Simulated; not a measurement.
Reactions of `[SiH3]C=C[SiH3]`.

Computed with an electronic-structure code on PBE0-D4/def2-TZVP structures; ΔE is electronic, products minus reactants. CCSD(T)/CBS adds triple-zeta CCSD(T) − MP2 to the extrapolated MP2 energy (def2 sets, frozen cores). Small cases extrapolate CCSD(T) itself. Double bonds are as drawn, so ΔE can hold a change between cis and trans. Open shells (•) are unrestricted, without spin–orbit coupling. Spin–orbit coupling would lower the free atoms: a little for C, Si. Elements past krypton have def2 core potentials. For Br, Sn outer-core shells are correlated without core-valence functions, so the limit isn't a true one: a few kJ/mol of doubt a bond, and 10 to 20 or more in all where bonds break to atoms. Scalar relativity is left out up to krypton. One conformer a species, not always the lowest. Close contacts that the SMILES don't draw, and that count in the energies: H···Al 2.00 Å in `C[SiH]([AlH2])N[SiH3]`.

Problem. Order these by ΔE at CCSD(T)/CBS, lowest first. (Best estimate.)
A. `[SiH3]/C=C/[SiH3]` → `C=C([SiH3])[SiH3]`
B. `[SiH3]/C=C/[SiH3]` + NH₃ → `N[SiH3]` + `C=C[SiH3]`
C. `[SiH3]/C=C/[SiH3]` + `C[SiH](N)[AlH2]` → `C[SiH]([AlH2])N[SiH3]` + `C=C[SiH3]`
D. `[SiH3]/C=C/[SiH3]` + `OBO` → `OB(O)[SiH3]` + `C=C[SiH3]`
E. `[SiH3]/C=C/[SiH3]` + `[NH2][SnH2][OH]` → `[OH][SnH2][NH][SiH3]` + `C=C[SiH3]`
F. `[SiH3]/C=C/[SiH3]` → `C=C[SiH3]` + `[SiH2]`
G. `[SiH3]/C=C/[SiH3]` → 2 C• + 8 H• + 2 Si•
H. `[SiH3]/C=C/[SiH3]` + `CCBr` → `[SiH3]CCBr` + `C=C[SiH3]`

Solution. C (-75.8 kJ/mol), E (-66.7 kJ/mol), B (-41.6 kJ/mol), A (-5.4 kJ/mol), H (+7.6 kJ/mol), D (+35.6 kJ/mol), F (+234.8 kJ/mol), G (+4116.8 kJ/mol).

Largest T1 diagnostic: 0.014, for `[SiH2]`.

Extrapolated directly: `[SiH3]/C=C/[SiH3]` → 2 C• + 8 H• + 2 Si•.

Wall-clock times of runs on species here (3 to 15 atoms): PBE0-D4/def2-TZVP relaxation (14 runs), 1.3 to 94 s each on 2 to 4 threads, plus one NVIDIA H100 GPU for 2 of the runs; PBE0-D4/def2-TZVP vibrational analysis (9 runs), 0.9 s to 2.2 min each on 2 to 4 threads, plus one NVIDIA H100 GPU for one of the runs. They ran on various AMD EPYC and Arm Neoverse processors (where recorded). Some hosts and some GPUs were shared with other jobs. The program was a development build.
